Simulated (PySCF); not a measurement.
Order these species by their calculated properties.

Each SMILES stands for a single optimised conformer of the isolated species, non-relativistic unless stated; the electronic structure was computed with PySCF and density fitting.

Dipoles, sizes and rotational constants follow the conformer. The torsions of the flexible species, by atom-mapped SMILES:
- `[CH3:1]/[CH:2]=[CH:3]\[CH2:4][F:5]`: C2–C3–C4–F5 -176°
- `[CH3:1][CH:2]([CH3:3])[O:4][CH2:5][CH2:6][Cl:7]`: C1–C2–O4–C5 73°, C2–O4–C5–C6 166°, O4–C5–C6–Cl7 -179°
- `[CH2:1]=[CH:2]/[C:3]([CH3:4])=[N:5]/[N:6]=[CH2:7]`: C1–C2–C3–C4 -4°, C3–N5–N6–C7 104°
- `[CH3:1][CH:2]([CH3:3])[SiH2:4][SiH3:5]`: C1–C2–Si4–Si5 179°
- `[CH2:1]=[CH:2][CH2:3][CH2:4][F:5]`: C1–C2–C3–C4 121°, C2–C3–C4–F5 66°
- `[CH2:1]=[CH:2][c:3]1[cH:4][cH:5][cH:6][c:7]([F:8])[s+:9]1`: C1–C2–C3–C4 0°
- `[CH3:1][C:2]#[C:3][CH2:4][CH:5]=[C:6]=[CH:7][CH3:8]`: C3–C4–C5–C6 -120°
- `[CH2:1]=[CH:2][C:3]1=[C:4]([CH:5]=[CH2:6])[CH2:7][CH2:8]1`: C1–C2–C3–C4 180°, C3–C4–C5–C6 180°

The conformers of `O=C1CCCCO1`, `CC1=CC[C@@H]2C=C[C@H]12`, `C[C@]12C=C[C@H](C=C1)C2` and `O=C1CCOCC1` aren't listed.

Problem. Rank by electronic spatial extent ⟨r²⟩ about the centre of nuclear charge, lowest first (CAM-B3LYP/def2-SVPD at GFN2-xTB geometries).
A. `C#Cc1pccs1`
B. `C1CC(C1)F`
C. `C/C=C\CF`
D. `C=Cc1cccc(F)[s+]1`
E. `C=CCCF`
F. `C=C/C(C)=N/N=C`
G. `C([SiH2][SiH3])(C)C`
H. `CC(C)OCCCl`

Solution. B (394 bohr²), E (518 bohr²), C (548 bohr²), F (941 bohr²), A (975 bohr²), G (1013 bohr²), D (1393 bohr²), H (1596 bohr²).

Problem. Rank by lowest triplet excitation (Tamm–Dancoff), highest first (TDA CAM-B3LYP/def2-SVPD at GFN2-xTB geometries).
A. `C=CCCF`
B. `O=C1CCCCO1`
C. `CC(OCCCl)C`
D. `CC#CCC=C=CC`
E. `C/C=C\CF`

Solution. C (6.84 eV), B (5.12 eV), D (4.62 eV), A (4.51 eV), E (4.35 eV).

Problem. Give the two extremes of that set in kJ/mol.

Solution. `C/C=C\CF`: 419 kJ/mol; `CC(C)OCCCl`: 660 kJ/mol.

Problem. Rank by HOMO energy, lowest first (CAM-B3LYP/def2-SVPD at GFN2-xTB geometries).
A. `CC(C)[SiH2][SiH3]`
B. `FC1CCC1`
C. `C[C@]12C=C[C@H](C=C1)C2`
D. `CC1=CC[C@@H]2C=C[C@H]12`
E. `c1(C=C)[s+]c(ccc1)F`
F. `C(F)CC=C`
G. `C=CC1=C(C=C)CC1`

Solution. E (-13.25 eV), B (-10.15 eV), A (-9.25 eV), F (-9.02 eV), D (-7.84 eV), C (-7.72 eV), G (-7.17 eV).

Problem. Give the two extremes of that set in hartree.

Solution. `C=Cc1cccc(F)[s+]1`: -0.487 Eh; `C=CC1=C(C=C)CC1`: -0.264 Eh.

Problem. Rank by lowest singlet excitation, lowest first (TDDFT CAM-B3LYP/def2-SVPD at GFN2-xTB geometries).
A. `FC1CCC1`
B. `C=Cc1cccc(F)[s+]1`
C. `CC#CCC=C=CC`
D. `C=CC1=C(C=C)CC1`
E. `O=C1CCOCC1`
F. `C#Cc1pccs1`

Solution. B (3.83 eV), F (4.23 eV), E (4.37 eV), D (4.67 eV), C (5.94 eV), A (8.49 eV).

Problem. By how much do the two ends of that ranking differ?

Solution. By 4.66 eV, between `FC1CCC1` and `C=Cc1cccc(F)[s+]1`.

Problem. Rank by static isotropic polarisability, lowest first (CAM-B3LYP/def2-SVPD at GFN2-xTB geometries).
A. `CC(C)[SiH2][SiH3]`
B. `FC1CCC1`
C. `C=CC1=C(C=C)CC1`
D. `C=Cc1cccc(F)[s+]1`
E. `C=C/C(C)=N/N=C`

Solution. B (46.4 au), E (89.1 au), A (94.9 au), D (101.4 au), C (108.8 au).

Problem. Give the two extremes of that set as polarisability volumes in Å³.

Solution. `FC1CCC1`: 6.87 Å³; `C=CC1=C(C=C)CC1`: 16.12 Å³.

Problem. Rank by HOMO–LUMO gap, lowest first (CAM-B3LYP/def2-SVPD at GFN2-xTB geometries).
A. `FC1CCC1`
B. `C=Cc1cccc(F)[s+]1`
C. `C(/C=C)(C)=N\N=C`
D. `C=CCCF`
E. `O=C1CCOCC1`
F. `C=CC1=C(C=C)CC1`

Solution. B (6.38 eV), F (6.81 eV), C (7.70 eV), E (9.16 eV), D (10.20 eV), A (11.61 eV).

Problem. Give the two extremes of that set in kcal/mol.

Solution. `C=Cc1cccc(F)[s+]1`: 147 kcal/mol; `FC1CCC1`: 268 kcal/mol.

Time and hardware: 14 timed runs behind this (TDDFT CAM-B3LYP/def2-SVPD; inputs of 10 to 18 atoms) needed 15 to 98 s of wall time each (median 45 s), on one thread of various Arm Neoverse and Intel Xeon processors (where recorded). Some hosts were shared with other jobs.
